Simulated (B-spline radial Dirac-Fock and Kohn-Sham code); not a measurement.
# Auger decay of the 4d5/2 hole in Hs²⁺

System: hassium as Hs²⁺, configuration 1s2 2s2 2p6 3s2 3p6 3d10 4s2 4p6 4d10 4f14 5s2 5p6 5d10 5f14 6s2 6p6 6d5 7s1 (predicted ground configuration).

Method: a relativistic independent-particle model: LDA orbitals of the hole state, radiative multipoles to third order, Auger rates from the Coulomb interaction with a continuum orbital, Dirac-Fock energies. Computed with a radial B-spline solver. Kinetic energies are configuration averages from the vacuum level; the two-hole energies are estimated from single-hole states.

```tsv
transition	kinetic energy (eV)	width (meV)	share (%)
N5-N6O3	25.74	106	1.5
N5-N7O3	54.05	922	13.0
N5-N6O5	202.6	805	11.4
N5-N7O4	206.2	966	13.6
N5-N7O5	231.1	1600	22.6
N5-N7P1	–	224	3.2
N5-N7P2	388.1	210	3.0
N5-N7O6	411.0	157	2.2
N5-N7O7	416.1	225	3.2
N5-N7P3	421.8	148	2.1
N5-O2O5	509.1	106	1.5
N5-O3O5	674.1	131	1.8
N5-O4O5	823.6	139	2.0
N5-O5O5	848.0	152	2.1
N5-O5O6	1026.5	146	2.1
N5-O5O7	1032.4	174	2.5
```

A dash stands for an energy that rests on an unreliable hole state.

Coster-Kronig rates are the weakest part of this model and often come out 1.5 to 2.5 times too large. The listed channels hold 88 % of the non-radiative rate. Summed by principal shells, of 7.09 eV in all: NNO 69.0 %, NOO 17.7 %, NNP 11.0 %, NOP 2.0 %, NNQ 0.3 %.
